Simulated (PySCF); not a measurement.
Telling isomers of C6H8ClFO apart by NMR

How the numbers were obtained: GFN2-xTB geometry, GIAO PBE0/pcSseg-1 shieldings, in PySCF (single conformer, non-relativistic, one averaged value for each set of equivalent atoms, gas phase).

Chemical shifts δ = σref − σ; ¹H (σ = 31.72 ppm), ¹³C (σ = 186.93 ppm) against TMS, all at this level. Splittings of carbon signals by F and P are missing where no couplings were computed. Where no couplings were computed, multiplicities follow the n + 1 count of equivalent neighbours, and m marks all less simple cases (inequivalent or close neighbours, rings, F or P nearby). Shifts are as computed. Against solution values, carbons near 30 ppm lie about +3 ppm off and those near 130 ppm about +5 ppm; carbons on Cl a further +6 ppm. Of 1211 compounds with measured shifts, 218 miss one by over three times the rms of a fit or turn the order of signals round; such compounds aren't used in these exercises. Carbons bonded to Cl come out too deshielded.

(1) Tabulate the signals of `CC1(C)C[C@]1(F)C(=O)Cl`, `CC(C)/C(Cl)=C/C(=O)F`, `C[C@@H]1COC=C(Cl)[C@H]1F` and their relative energies.

(2) What is the quickest way to tell CC(C)/C(Cl)=C/C(=O)F from C[C@@H]1COC=C(Cl)[C@H]1F?

(3) What is the quickest way to tell CC1(C)C[C@]1(F)C(=O)Cl from CC(C)/C(Cl)=C/C(=O)F?

(4) What is the quickest way to tell CC1(C)C[C@]1(F)C(=O)Cl from C[C@@H]1COC=C(Cl)[C@H]1F?

## Answers

(1) 
```json
{"SMILES": "CC1(C)C[C@]1(F)C(=O)Cl", "carbon types": "3×C 1×CH2 2×CH3", "δC": "184.7, 87.4, 38.9, 35.6, 22.6, 19.6", "δH": "1.52 (s, 3H), 1.45 (m, 1H), 1.42 (m, 1H), 1.30 (s, 3H)", "E rel. (kcal/mol)": "11.3"}
{"SMILES": "CC(C)/C(Cl)=C/C(=O)F", "carbon types": "2×C 2×CH 2×CH3", "δC": "185.5, 162.7, 115.3, 44.4, 23.3", "δH": "6.21 (m, 1H), 2.64 (sept, 1H), 1.25 (d, 6H)", "E rel. (kcal/mol)": "0.0"}
{"SMILES": "C[C@@H]1COC=C(Cl)[C@H]1F", "carbon types": "1×C 3×CH 1×CH2 1×CH3", "δC": "153.7, 117.7, 93.2, 67.3, 37.4, 15.0", "δH": "6.88 (m, 1H), 4.69 (m, 1H), 4.28 (m, 1H), 3.99 (m, 1H), 1.92 (m, 1H), 0.96 (d, 3H)", "E rel. (kcal/mol)": "13.7"}
```

Energies are electronic energies at PBE0/pcSseg-1 on these geometries, without zero-point or thermal terms, each for the one conformer computed, which needn't be the lowest.

(2) Count the carbon signals: 5 against 6. The first has a β carbon of a C=C–C=O unit (C) at 185.5 ppm, the second an sp3 CH2 bonded to O at 67.3 ppm. Their most deshielded carbons lie at 185.5 and 153.7 ppm. In the proton spectra the most deshielded non-exchanging signals are 6.21 (m, 1H) and 6.88 (m, 1H).

(3) Count the carbon signals: 6 against 5. The first has a three-membered-ring carbon (C) at 87.4 ppm, the second an α carbon of a C=C–C=O unit (CH) at 115.3 ppm. Their most deshielded carbons lie at 184.7 and 185.5 ppm. In the proton spectra the most deshielded non-exchanging signals are 1.52 (s, 3H) and 6.21 (m, 1H).

(4) Both give the same number of carbon signals, but DEPT or the intensities differ. The first has a carbonyl carbon (C) at 184.7 ppm, the second an alkene carbon bearing oxygen (CH) at 153.7 ppm. In the proton spectra the most deshielded non-exchanging signals are 1.52 (s, 3H) and 6.88 (m, 1H).

Timing: 3 timed runs behind this (PBE0/pcSseg-1 NMR shielding; inputs of 17 atoms) took 39 to 60 s of wall time each, on one thread of various Arm Neoverse and Intel Xeon processors. The hosts were shared with other jobs, which can slow a run.
